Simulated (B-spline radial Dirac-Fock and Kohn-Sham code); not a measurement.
# How the binding energies of Db⁶⁷⁺ add up

System: Db⁶⁷⁺, configuration [Kr] 4d2 (predicted ground configuration); nuclear rms radius 5.9599 fm (A = 268).

Level of theory: relaxed Dirac-Fock hole states (ΔSCF) with Breit and QED corrections and a finite nucleus; a radial atomic solver. Electron correlation is not included. Energies are counted from the vacuum level.

All terms are in eV, carry their sign (relaxation lowers the binding energy) and add up to the binding energy; ⟨r⟩ is the mean radius of the orbital in the initial state.

```
  subshell  −ε (Koopmans)  relaxation    Breit  self-energy  vacuum polarisation  binding energy  ⟨r⟩ (bohr)
    K (1s)       166263.5      -75.67  -775.89      -600.48               186.05        164997.5       0.011
   L1 (2s)        36344.9      -29.36  -106.08      -108.91                33.48         36134.0       0.045
L2 (2p1/2)        35346.2      -35.94  -173.78       -18.36                 6.50         35124.7       0.036
L3 (2p3/2)        27755.7      -27.17   -82.18       -10.17                -0.89         27635.3       0.048
   M1 (3s)        12586.3       -7.22   -24.31       -26.22                 8.24         12536.8       0.118
M2 (3p1/2)        12137.6       -8.48   -39.06        -5.22                 1.80         12086.6       0.110
M3 (3p3/2)        10256.7       -6.09   -18.00        -3.09                -0.29         10229.2       0.130
M4 (3d3/2)         9588.8       -8.32   -16.69         1.32                -0.32          9564.8       0.111
M5 (3d5/2)         9241.2       -7.43   -11.44         0.50                -0.29          9222.5       0.117
   N1 (4s)         5950.6       -1.05    -8.19        -8.72                 2.75          5935.4       0.238
N2 (4p1/2)         5733.9       -1.25   -12.73        -1.71                 0.62          5718.8       0.233
N3 (4p3/2)         5096.8       -0.89    -5.80        -1.07                -0.10          5089.0       0.262
 N4,5 (4d)         4738.1       -0.98    -4.05         0.23                -0.10          4733.2       0.256
```

For the deepest level, K (1s), the Breit terms make up -0.470 % of the binding energy, QED -0.251 % and orbital relaxation -0.046 %.

Going to the tabulated ground configuration of the next ion removes an electron from N4,5 (4d), computed at 4733.2 eV. NIST lists 4810 ± 40 eV as the ionisation energy of this species (theoretical), +76.78 eV from the computed value. Where a p, d or f shell is open in either ion the computed value averages over both j values and all terms, while the table refers to the lowest levels; that difference holds spin-orbit splitting (largest in heavy or highly charged ions), term energies where several electrons share open shells, and correlation, and it can reach 10 % or more.
